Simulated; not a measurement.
Cost and result for the atomization energy of C2H6O2Si2, SMILES `O=CC1([SiH3])O[SiH2]1` (12 atoms, 12 bonds).

```xyz
12

O    -2.356   -0.693   -0.301
C    -1.538    0.109   -0.674
C    -0.128    0.093   -0.249
Si    0.608   -1.572    0.240
O     0.742    0.982   -1.066
Si    0.560    1.645    0.438
H    -1.795    0.927   -1.383
H     0.504   -2.532   -0.887
H    -0.090   -2.101    1.436
H     2.038   -1.331    0.564
H    -0.258    2.870    0.525
H     1.712    1.601    1.358
```

The species carries charge 0 and has multiplicity 1. Geometry: relaxed with PBE0-D4/def2-TZVP. It is one conformer, not always the lowest. Program: an electronic-structure code. All runs use 4 threads of an Arm Neoverse V1 on a shared host. Times are those of one run each, without the atoms' runs, and a repeat can differ threefold. Electronic energies, without spin–orbit coupling; frozen cores. CCSD(T)/CBS adds CCSD(T) − MP2 in def2-TZVPP to the MP2 limit, and its time is that of the two runs behind it. T1 = 0.016. B3LYP takes the VWN-RPA correlation (the form of Gaussian; ORCA's B3LYP/G).

CCSD(T)/CBS is a level of theory with its own doubt, some kJ/mol a heavy atom from the limit and from the frozen cores, so smaller differences don't rank the functionals.

| level | functions | wall time |
| --- | --- | --- |
| PBE-D4/def2-TZVPP (with forces) | 292 | 4.1 s |
| PBE0-D4/def2-TZVPP | 292 | 5.5 s |
| r2SCAN-D4/def2-TZVPP (with forces) | 292 | 8 s |
| B3LYP-D4/def2-TZVPP (with forces) | 292 | 9 s |
| B2PLYP/def2-TZVPP | 292 | 11 s |
| ωB97X-V/def2-TZVPP | 292 | 14 s |
| ωB97M-V/def2-TZVPP (with forces) | 292 | 20 s |
| MP2/def2-QZVPP | 548 | 54 s |
| CCSD(T)/def2-TZVPP | 292 | 7.3 min |
| CCSD(T)/CBS(def2) | – | 8.2 min |

Question: What atomization energy does each give, and how far from CCSD(T)/CBS? (An estimate is asked.)

Answer: Computed: 
| level | atomization (kcal/mol) | difference from CCSD(T)/CBS | per bond |
| --- | --- | --- | --- |
| PBE-D4/def2-TZVPP (with forces) | 1085.5 | 24.2 | 2.0 |
| PBE0-D4/def2-TZVPP | 1058.8 | -2.5 | -0.2 |
| r2SCAN-D4/def2-TZVPP (with forces) | 1066.6 | 5.3 | 0.4 |
| B3LYP-D4/def2-TZVPP (with forces) | 1058.8 | -2.5 | -0.2 |
| B2PLYP/def2-TZVPP | 1047.7 | -13.6 | -1.1 |
| ωB97X-V/def2-TZVPP | 1067.5 | 6.2 | 0.5 |
| ωB97M-V/def2-TZVPP (with forces) | 1064.6 | 3.3 | 0.3 |
| MP2/def2-QZVPP | 1072.8 | 11.5 | 1.0 |
| CCSD(T)/def2-TZVPP | 1030.0 | -31.3 | -2.6 |
| CCSD(T)/CBS(def2) | 1061.3 | 0.0 | 0.0 |

From PBE to PBE0 (25 % exact exchange), in def2-TZVPP and without D4, the atomization energy moves by −25.6 kcal/mol: exact exchange takes away binding that semilocal exchange gives to molecules. The D4 term adds +12.0 kcal/mol with B3LYP and +6.3 kcal/mol with PBE0; it sums over pairs of atoms, weighted by their polarisabilities, and B3LYP, whose exchange is more repulsive, gets the larger term. In def2-TZVPP, CCSD(T) changes the Hartree–Fock value by +287.8 kcal/mol (the triples alone add +20.3 kcal/mol) and MP2 changes it by +311.9 kcal/mol; breaking electron pairs costs correlation energy, which Hartree–Fock lacks.
